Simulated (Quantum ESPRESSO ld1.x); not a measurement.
The numbers below are computed, except where a source is named.
All-electron atom: Bk2+ in [Rn] 5f9.

Level of theory: Dirac Kohn-Sham, PBEsol, spin-unpolarised, spherical densities, point nucleus; open shells are shared between the two j in proportion to 2j + 1 (ld1.x of Quantum ESPRESSO 7.5).

Energy parts (hartree):
| part | energy |
|---|---|
| total | -32220.76 |
| kinetic | 40858.82 |
| electron-nucleus | -84434.32 |
| Hartree | 11875.93 |
| exchange-correlation | -521.19 |

Orbitals (lengths in bohr, moments of r in powers of bohr; r(90%) holds 90 % of the orbital's charge):
| orbital | occ. | eigenvalue (hartree) | r(90%) | <r^2> |
|---|---|---|---|---|
| 1s1/2 | 2 | -4850.2679 | 0.0234 | 0.0002240 |
| 2s1/2 | 2 | -924.8432 | 0.0826 | 0.003272 |
| 2p1/2 | 2 | -892.9421 | 0.0712 | 0.002229 |
| 2p3/2 | 4 | -709.1952 | 0.0858 | 0.003389 |
| 3s1/2 | 2 | -237.6906 | 0.201 | 0.02123 |
| 3p1/2 | 2 | -223.2599 | 0.193 | 0.01897 |
| 3p3/2 | 4 | -180.3290 | 0.220 | 0.02504 |
| 3d3/2 | 4 | -158.1033 | 0.196 | 0.01865 |
| 3d5/2 | 6 | -149.6781 | 0.203 | 0.02025 |
| 4s1/2 | 2 | -62.7329 | 0.420 | 0.09736 |
| 4p1/2 | 2 | -56.1467 | 0.422 | 0.09652 |
| 4p3/2 | 4 | -44.6532 | 0.475 | 0.1229 |
| 4d3/2 | 4 | -34.3655 | 0.479 | 0.1205 |
| 4d5/2 | 6 | -32.2956 | 0.494 | 0.1287 |
| 4f5/2 | 6 | -18.7402 | 0.492 | 0.1186 |
| 4f7/2 | 8 | -18.1770 | 0.499 | 0.1224 |
| 5s1/2 | 2 | -14.6120 | 0.848 | 0.4044 |
| 5p1/2 | 2 | -11.9565 | 0.884 | 0.4343 |
| 5p3/2 | 4 | -9.0596 | 0.999 | 0.5539 |
| 5d3/2 | 4 | -5.2070 | 1.13 | 0.6814 |
| 5d5/2 | 6 | -4.7769 | 1.17 | 0.7318 |
| 6s1/2 | 2 | -2.5111 | 1.89 | 1.980 |
| 6p1/2 | 2 | -1.7364 | 2.15 | 2.488 |
| 6p3/2 | 4 | -1.2867 | 2.53 | 3.437 |
| 5f5/2 | 3.85714 | -0.6718 | 1.95 | 1.798 |
| 5f7/2 | 5.14286 | -0.6178 | 2.04 | 1.943 |
| 7s1/2 | 0 | -0.5528 | 4.77 | 12.45 |
| 6d3/2 | 0 | -0.4982 | 3.98 | 7.916 |
| 6d5/2 | 0 | -0.4706 | 4.17 | 8.713 |

The highest occupied level is 5f7/2 at -16.811 eV. The density falls to 0.001 e/bohr^3 at r = 3.63 bohr. Summed over all electrons, <r^2> = 54.85 bohr^2, which gives a Langevin (diamagnetic) susceptibility term of -43.4 x 10^-6 cm^3/mol.

Cost: the calculation behind this took 1.2 s of wall time on one thread (processor not recorded).
